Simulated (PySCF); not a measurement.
Isomers of C4H11FO2Si.

All values: PBE0/pcSseg-1 (PySCF) at GFN2-xTB geometries, gas phase, one conformer each.

Question: Rank by the highest IAO charge on any atom, lowest value first.
A. `[CH3:1][O:2][Si:3]([CH3:4])([CH2:5][F:6])[O:7][CH3:8]` with C1–O2–Si3–C4 -58°, O2–Si3–C5–F6 -61°, O2–Si3–O7–C8 59°
B. `[CH3:1][CH2:2][O:3][C@@:4]([F:5])([SiH3:6])[O:7][CH3:8]` with C1–C2–O3–C4 -176°, C2–O3–C4–F5 -66°, O3–C4–O7–C8 51°
C. `[CH3:1][O:2][Si@@H:3]([F:4])[O:5][CH:6]([CH3:7])[CH3:8]` with C1–O2–Si3–F4 -176°, O2–Si3–O5–C6 -174°, Si3–O5–C6–C7 -89°
D. `[CH3:1][O:2][C@@H:3]([F:4])[C@@H:5]([CH3:6])[O:7][SiH3:8]` with C1–O2–C3–F4 59°, O2–C3–C5–C6 180°, C3–C5–O7–Si8 34°
E. `[CH3:1][O:2][SiH2:3][O:4][C@@H:5]([CH3:6])[CH2:7][F:8]` with C1–O2–Si3–O4 180°, O2–Si3–O4–C5 -176°, Si3–O4–C5–C6 91°, O4–C5–C7–F8 172°
F. `[CH3:1][Si@H:2]([OH:3])[CH2:4][CH2:5][O:6][CH2:7][F:8]` with C1–Si2–O3–H -56°, C1–Si2–C4–C5 -179°, Si2–C4–C5–O6 -178°, C4–C5–O6–C7 -175°, C5–O6–C7–F8 -70°

Answer: B (+0.581 e), D (+0.860 e), F (+1.151 e), E (+1.233 e), A (+1.444 e), C (+1.556 e).

Question: Rank by HOMO–LUMO gap, lowest first.
A. `[CH3:1][O:2][C@@H:3]([F:4])[C@@H:5]([CH3:6])[O:7][SiH3:8]` with C1–O2–C3–F4 59°, O2–C3–C5–C6 180°, C3–C5–O7–Si8 34°
B. `[CH3:1][O:2][Si@@H:3]([F:4])[O:5][CH:6]([CH3:7])[CH3:8]` with C1–O2–Si3–F4 -176°, O2–Si3–O5–C6 -174°, Si3–O5–C6–C7 -89°
C. `[CH3:1][Si@H:2]([OH:3])[CH2:4][CH2:5][O:6][CH2:7][F:8]` with C1–Si2–O3–H -56°, C1–Si2–C4–C5 -179°, Si2–C4–C5–O6 -178°, C4–C5–O6–C7 -175°, C5–O6–C7–F8 -70°
D. `[CH3:1][CH2:2][Si:3]([F:4])([O:5][CH3:6])[O:7][CH3:8]` with C1–C2–Si3–F4 177°, C2–Si3–O5–C6 62°, C2–Si3–O7–C8 178°
E. `[CH3:1][CH:2]([CH3:3])[Si:4]([OH:5])([OH:6])[CH2:7][F:8]` with C1–C2–Si4–O5 -58°, C2–Si4–O5–H -84°, C2–Si4–O6–H -67°, C2–Si4–C7–F8 62°
F. `[CH3:1][O:2][Si:3]([CH3:4])([CH2:5][F:6])[O:7][CH3:8]` with C1–O2–Si3–C4 -58°, O2–Si3–C5–F6 -61°, O2–Si3–O7–C8 59°

Answer: E (8.33 eV), F (8.66 eV), A (8.87 eV), C (9.08 eV), D (9.37 eV), B (9.73 eV).

Question: Rank by HOMO energy, highest first.
A. `[CH3:1][O:2][CH2:3][C@H:4]([CH2:5][F:6])[O:7][SiH3:8]` with C1–O2–C3–C4 -179°, O2–C3–C4–C5 -59°, C3–C4–C5–F6 165°, C3–C4–O7–Si8 -173°
B. `[CH3:1][CH2:2][Si:3]([F:4])([O:5][CH3:6])[O:7][CH3:8]` with C1–C2–Si3–F4 177°, C2–Si3–O5–C6 62°, C2–Si3–O7–C8 178°
C. `[CH3:1][O:2][Si@@H:3]([F:4])[O:5][CH:6]([CH3:7])[CH3:8]` with C1–O2–Si3–F4 -176°, O2–Si3–O5–C6 -174°, Si3–O5–C6–C7 -89°
D. `[CH3:1][C@H:2]([OH:3])[CH2:4][CH2:5][O:6][SiH2:7][F:8]` with C1–C2–O3–H -167°, C1–C2–C4–C5 -169°, C2–C4–C5–O6 -62°, C4–C5–O6–Si7 -168°, C5–O6–Si7–F8 -61°
E. `[CH3:1][CH2:2][O:3][C@@:4]([F:5])([SiH3:6])[O:7][CH3:8]` with C1–C2–O3–C4 -176°, C2–O3–C4–F5 -66°, O3–C4–O7–C8 51°
F. `[CH3:1][C:2]([CH3:3])([CH2:4][F:5])[O:6][SiH2:7][OH:8]` with C1–C2–C4–F5 61°, C1–C2–O6–Si7 -158°, C2–O6–Si7–O8 -178°, O6–Si7–O8–H 19°

Answer: D (-7.49 eV), A (-7.73 eV), E (-7.87 eV), F (-8.12 eV), B (-8.26 eV), C (-8.50 eV).

All values together:

| SMILES | μ (D) | HOMO (eV) | LUMO (eV) | lowest IAO charge (e) | highest IAO charge (e) | lowest Hirshfeld charge (e) | highest Hirshfeld charge (e) |
| --- | --- | --- | --- | --- | --- | --- | --- |
| COC[C@H](CF)O[SiH3] | 2.31 | -7.73 | 0.54 | -0.643 (O) | +0.871 (Si) | -0.216 (O) | +0.374 (Si) |
| CCO[C@@](F)([SiH3])OC | 1.44 | -7.87 | 0.75 | -0.422 (C) | +0.581 (Si) | -0.146 (F) | +0.294 (Si) |
| CO[C@@H](F)[C@H](C)O[SiH3] | 1.74 | -8.07 | 0.77 | -0.638 (O) | +0.862 (Si) | -0.214 (O) | +0.349 (Si) |
| CC[Si](F)(OC)OC | 1.38 | -8.26 | 1.11 | -0.647 (O) | +1.634 (Si) | -0.234 (O) | +0.532 (Si) |
| C[Si@H](O)CCOCF | 1.85 | -8.19 | 0.89 | -0.789 (O) | +1.151 (Si) | -0.307 (O) | +0.434 (Si) |
| CC(C)[Si](O)(O)CF | 1.44 | -7.50 | 0.83 | -0.795 (O) | +1.442 (Si) | -0.313 (O) | +0.483 (Si) |
| CC(C)(CF)O[SiH2]O | 0.72 | -8.12 | 0.82 | -0.799 (O) | +1.221 (Si) | -0.315 (O) | +0.443 (Si) |
| CO[SiH2]O[C@@H](C)CF | 2.31 | -8.14 | 0.49 | -0.642 (O) | +1.233 (Si) | -0.225 (O) | +0.440 (Si) |
| CO[C@@H](F)[C@@H](C)O[SiH3] | 3.06 | -7.90 | 0.97 | -0.632 (O) | +0.860 (Si) | -0.215 (O) | +0.340 (Si) |
| CO[Si](C)(CF)OC | 1.82 | -7.59 | 1.07 | -0.767 (C) | +1.444 (Si) | -0.234 (O) | +0.484 (Si) |
| CO[Si@@H](F)OC(C)C | 2.94 | -8.50 | 1.23 | -0.658 (O) | +1.556 (Si) | -0.228 (O) | +0.511 (Si) |
| C[C@H](O)CCO[SiH2]F | 2.58 | -7.49 | 0.77 | -0.640 (O) | +1.282 (Si) | -0.238 (O) | +0.486 (Si) |

Conformers: `[CH3:1][O:2][CH2:3][C@H:4]([CH2:5][F:6])[O:7][SiH3:8]` with C1–O2–C3–C4 -179°, O2–C3–C4–C5 -59°, C3–C4–C5–F6 165°, C3–C4–O7–Si8 -173°; `[CH3:1][CH2:2][O:3][C@@:4]([F:5])([SiH3:6])[O:7][CH3:8]` with C1–C2–O3–C4 -176°, C2–O3–C4–F5 -66°, O3–C4–O7–C8 51°; `[CH3:1][O:2][C@@H:3]([F:4])[C@H:5]([CH3:6])[O:7][SiH3:8]` with C1–O2–C3–F4 71°, O2–C3–C5–C6 -175°, C3–C5–O7–Si8 -41°; `[CH3:1][CH2:2][Si:3]([F:4])([O:5][CH3:6])[O:7][CH3:8]` with C1–C2–Si3–F4 177°, C2–Si3–O5–C6 62°, C2–Si3–O7–C8 178°; `[CH3:1][Si@H:2]([OH:3])[CH2:4][CH2:5][O:6][CH2:7][F:8]` with C1–Si2–O3–H -56°, C1–Si2–C4–C5 -179°, Si2–C4–C5–O6 -178°, C4–C5–O6–C7 -175°, C5–O6–C7–F8 -70°; `[CH3:1][CH:2]([CH3:3])[Si:4]([OH:5])([OH:6])[CH2:7][F:8]` with C1–C2–Si4–O5 -58°, C2–Si4–O5–H -84°, C2–Si4–O6–H -67°, C2–Si4–C7–F8 62°; `[CH3:1][C:2]([CH3:3])([CH2:4][F:5])[O:6][SiH2:7][OH:8]` with C1–C2–C4–F5 61°, C1–C2–O6–Si7 -158°, C2–O6–Si7–O8 -178°, O6–Si7–O8–H 19°; `[CH3:1][O:2][SiH2:3][O:4][C@@H:5]([CH3:6])[CH2:7][F:8]` with C1–O2–Si3–O4 180°, O2–Si3–O4–C5 -176°, Si3–O4–C5–C6 91°, O4–C5–C7–F8 172°; `[CH3:1][O:2][C@@H:3]([F:4])[C@@H:5]([CH3:6])[O:7][SiH3:8]` with C1–O2–C3–F4 59°, O2–C3–C5–C6 180°, C3–C5–O7–Si8 34°; `[CH3:1][O:2][Si:3]([CH3:4])([CH2:5][F:6])[O:7][CH3:8]` with C1–O2–Si3–C4 -58°, O2–Si3–C5–F6 -61°, O2–Si3–O7–C8 59°; `[CH3:1][O:2][Si@@H:3]([F:4])[O:5][CH:6]([CH3:7])[CH3:8]` with C1–O2–Si3–F4 -176°, O2–Si3–O5–C6 -174°, Si3–O5–C6–C7 -89°; `[CH3:1][C@H:2]([OH:3])[CH2:4][CH2:5][O:6][SiH2:7][F:8]` with C1–C2–O3–H -167°, C1–C2–C4–C5 -169°, C2–C4–C5–O6 -62°, C4–C5–O6–Si7 -168°, C5–O6–Si7–F8 -61°.

Time and hardware: 12 timed runs behind this (PBE0/pcSseg-1 NMR shielding; inputs of 19 atoms) needed 31 to 61 s of wall time each (median 39 s), on one thread of various Arm Neoverse processors. The hosts were shared with other jobs, which can slow a run.
